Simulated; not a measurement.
# Reading a saddle point

A first-order saddle point of CH6AlBr, singlet, PBE0-D4/def2-TZVP, with one imaginary mode of 383i cm⁻¹:

```
9
angstrom
Al -1.0461 -0.0050 -0.3313
Br -0.0925 -2.4745 0.1719
H -1.3225 -0.0433 -1.8886
H -2.1656 0.1714 0.7725
H 0.5478 -1.0909 0.2627
C 0.7863 0.6648 0.1946
H 1.1070 0.5853 1.2365
H 0.5507 1.7312 0.0447
H 1.6349 0.4609 -0.4630
```

Program: an electronic-structure code. Basis: def2-TZVPP and def2-QZVPP. Cores are frozen in the correlated methods. Filled d shells of the heavier atoms are correlated. The def2 sets are not built for correlating such inner shells, so the correlated values are less sure here. Extrapolation: Hartree–Fock as exp(−7.88 √X), correlation as X^−2.97.

Task: Which contacts change along the imaginary mode, and what lies on either side? (A judgement: the text doesn't fix the answer.)

Result: The calculation gives: The step is AlH₂Br ([AlH2][Br]) + CH₄ → CH₅Al ([CH3][AlH2]) + HBr (still joined by a long Al–Br bond), with the molecules in contact on both sides. Shortening one way: Al1–C6, Br2–H5; lengthening the same way: Al1–Br2, H5–C6.
```tsv
pair	one side (Å)	saddle (Å)	other side (Å)
Al1–C6	2.84	2.02	1.96
Br2–H5	2.96	1.53	1.42
Al1–Br2	2.27	2.69	2.82
H5–C6	1.10	1.77	3.05
```

Task: Which side is lower, and how far does the saddle lie above each? (Judge from chemistry; the value comes from the calculation.)

Result: Computed: The side with Al1–Br2, H5–C6 short is lower by 160.9 kJ/mol; the saddle lies 190.1 kJ/mol above it and 29.2 kJ/mol above the other (CCSD(T) at an estimated basis limit (MP2 extrapolated from triple and quadruple zeta, plus CCSD(T) − MP2 in triple zeta); electronic energies).

T1 diagnostic: at most 0.009. The start structure is not quite a true minimum (one mode of 66i cm⁻¹). The end structure is not quite a true minimum (one mode of 55i cm⁻¹).

Labels in which every atom is bracketed show which atoms are joined, not bond orders.

For scale, one of the runs: CCSD(T)/def2-TZVPP, 205 basis functions, launched by `dft run in.yaml --threads 4 --pin off --events-out ev --progress --plain --max-ram 9574MiB`. The run took 15 s on 4 CPU threads of an Intel Xeon 6975P-C (shared host), with 2.8 GiB of host memory at its peak.
